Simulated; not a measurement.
CH₇AlBNOSi from Hartree–Fock to CCSD(T)

```xyz
13

B    -1.827    0.222   -0.777
C    -1.008    1.392   -0.686
N     0.078    2.027   -0.638
Al    0.749    0.230   -0.911
Si    1.337   -0.878    1.198
O     0.410   -2.234    1.454
H    -2.263   -0.107   -1.839
H    -2.158   -0.297    0.251
H     0.123    3.033   -0.512
H     1.181    0.014   -2.417
H     1.165    0.096    2.324
H     2.743   -1.361    1.261
H    -0.530   -2.137    1.293
```

The species carries charge 0 and has multiplicity 1. The bonds changed during the relaxation, so this is another structure than the one it started from. The structure was optimised at the PBE0-D4/def2-TZVP level. It is one conformer, not always the lowest. Frozen core, restricted reference. CBS rows extrapolate triple and quadruple zeta; past MP2 they add the triple-zeta difference.

```
     basis     HF (Eh)  MP2 corr.
  def2-SVP  -726.47354   -0.73040
def2-TZVPP  -726.90172   -0.90779
def2-QZVPP  -726.92717   -0.97324
```

Estimate the CCSD correlation energy and the (T) correction in each basis where they were run (hartree).


```
     basis  CCSD corr.       (T)
  def2-SVP    -0.79141  -0.02617
def2-TZVPP    -0.95926  -0.04146
 CBS(def2)    -1.07319     as TZ
```

Wall times of runs on this molecule (13 atoms): PBE0-D4/def2-SVP single point, 1.2 s; PBE0-D4/def2-TZVPP single point, 3.9 s; PBE0-D4/def2-QZVPP single point, 12 s; MP2/def2-QZVPP single point, 36 s; PBE0-D4/def2-TZVP vibrational analysis, 3.8 min; CCSD(T)/def2-TZVPP single point, 14 min. They ran on 4 threads of Arm Neoverse V2. The hosts were shared, and the program was a development build.
